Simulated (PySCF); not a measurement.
C2H6ClNSe, SMILES CN(C)[Se]Cl. Heavy atoms are numbered as in [Se:1]([Cl:2])[N:3]([CH3:4])[CH3:5]. Hydrogens are named by the atom that carries them.

Geometry: B3LYP-D3(BJ)/def2-SVP. The values are those of a single conformer.

The numbers are results of HF/def2-TZVP (PySCF), not measurements.

ESP charges are fitted to the potential on shells at 1.4 to 2.0 van der Waals radii. Atomic charges (e), one atom of each kind:

| atom | meta-Löwdin | Mulliken | Löwdin | IAO | ESP fit |
|---|---|---|---|---|---|
| Se1 | 0.45 | 0.30 | 0.30 | 0.50 | 0.10 |
| Cl2 | -0.35 | -0.34 | -0.13 | -0.36 | -0.21 |
| N3 | -0.38 | -0.28 | -0.19 | -0.44 | 0.08 |
| C4 (CH3) | -0.16 | -0.21 | -0.32 | -0.23 | -0.49 |
| H on C4 | 0.09 | 0.12 | 0.10 | 0.11 | 0.17 |

Computed Mayer and Wiberg (Löwdin basis) orders of the bonds:
```csv
bond,Mayer,Wiberg
Se1–Cl2,0.88,1.37
Se1–N3,1.13,1.54
N3–C4,0.91,1.34
N3–C5,0.91,1.34
```
